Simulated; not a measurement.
PBE exchange is replaced step by step with exact exchange (0 % is PBE, 25 % PBE0; no dispersion term), basis def2-SVP. System: C10H16, a cluster cut from cubic diamond. The state is a singlet with charge 0. Geometry: PBE-D4/def2-SVP.

Geometry of the singlet:

| atom | x (Å) | y (Å) | z (Å) |
| --- | --- | --- | --- |
| C1 | -0.956 | -0.206 | -1.195 |
| C2 | 0.330 | -1.368 | 0.638 |
| C3 | -0.677 | 0.908 | 1.050 |
| C4 | 1.304 | 0.666 | -0.493 |
| C5 | -1.630 | 0.700 | -0.145 |
| C6 | -0.346 | -0.459 | 1.684 |
| C7 | -0.625 | -1.570 | -0.556 |
| C8 | 0.346 | 0.459 | -1.684 |
| C9 | 1.630 | -0.700 | 0.144 |
| C10 | 0.625 | 1.570 | 0.556 |
| H11 | -1.644 | -0.355 | -2.055 |
| H12 | 0.567 | -2.352 | 1.096 |
| H13 | -1.164 | 1.561 | 1.806 |
| H14 | 2.242 | 1.145 | -0.847 |
| H15 | -2.581 | 0.241 | 0.202 |
| H16 | -1.892 | 1.680 | -0.598 |
| H17 | -1.275 | -0.938 | 2.063 |
| H18 | 0.324 | -0.321 | 2.560 |
| H19 | -1.559 | -2.070 | -0.217 |
| H20 | -0.157 | -2.241 | -1.310 |
| H21 | 0.832 | -0.176 | -2.458 |
| H22 | 0.119 | 1.435 | -2.165 |
| H23 | 2.138 | -1.355 | -0.597 |
| H24 | 2.336 | -0.567 | 0.993 |
| H25 | 0.403 | 2.566 | 0.115 |
| H26 | 1.313 | 1.744 | 1.412 |

```csv
exact exchange (%),HOMO (eV),LUMO (eV),gap (eV)
0,-6.50,0.41,6.91
10,-7.02,0.75,7.77
15,-7.28,0.92,8.20
25,-7.81,1.26,9.06
35,-8.33,1.60,9.93
50,-9.14,2.10,11.23
```

Problem. Fit a straight line to the column «gap (eV)» against the share of exact exchange and predict its value at 5 %.

Solution. With x = exact exchange (%) and y = gap (eV): mean x = 22.5, mean y = 8.85; Σ(x − x̄)(y − ȳ) = 141.5, Σ(x − x̄)² = 1638; slope b = 0.08639, intercept a = ȳ − b·x̄ = 6.906. The residuals of the fitted rows reach 0.01. At x = 5 the line gives 6.906 + (0.08639 × 5) = 7.34; the run gave 7.34, the same within rounding.

Cost: 7 timed runs behind this (inputs of 26 atoms) took 7.5 to 12 s of wall time each (median 10 s), on one NVIDIA H100 GPU, with 2 threads of AMD EPYC 7R13. For example: PBE-D4/def2-SVP single point, 10 s. Launch command: `dft run in.yaml --threads 2 --pin off --events-out ev --progress --plain --max-ram 32768MiB --backend cuda --devices 0, --max-vram 18GiB`. The hosts and some GPUs were shared, and the program was a development build.
